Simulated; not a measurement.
N, configuration [He] 2s2 2p1 3s2 (not the ground configuration). Method: Dirac Kohn-Sham, RPBE, spin-unpolarised, spherical densities, finite nucleus; open shells are shared between the two j in proportion to 2j + 1; Fermi nuclear charge, rms radius 2.5582 fm; computed with a radial shooting solver on a logarithmic mesh with Libxc functionals.

Radial electron density D(r) = 4 pi r^2 rho(r):

| r (bohr) | D(r) (e/bohr) |
|---|---|
| 0.01473 | 0.4717 |
| 0.01872 | 0.7202 |
| 0.0238 | 1.083 |
| 0.03026 | 1.598 |
| 0.03846 | 2.301 |
| 0.04929 | 3.246 |
| 0.06266 | 4.352 |
| 0.07966 | 5.551 |
| 0.1013 | 6.649 |
| 0.1287 | 7.357 |
| 0.1636 | 7.371 |
| 0.208 | 6.525 |
| 0.2645 | 4.985 |
| 0.3362 | 3.294 |
| 0.4274 | 2.139 |
| 0.5433 | 1.900 |
| 0.6907 | 2.345 |
| 0.8781 | 2.754 |
| 1.116 | 2.517 |
| 1.419 | 1.683 |
| 1.804 | 0.8561 |
| 2.312 | 0.4912 |
| 2.939 | 0.5377 |
| 3.736 | 0.5918 |
| 4.749 | 0.4364 |
| 6.037 | 0.1961 |
| 7.675 | 0.05689 |
| 9.757 | 0.009343 |
| 12.4 | 0.0007300 |

D(r) has 3 maxima, at r = 0.146, 0.921, 3.59 bohr, and minima at 0.514, 2.46 bohr, inside which lie 2.12, 5.12 electrons.

Timing: the calculation behind this took 0.07 s of wall time on one thread (processor not recorded).
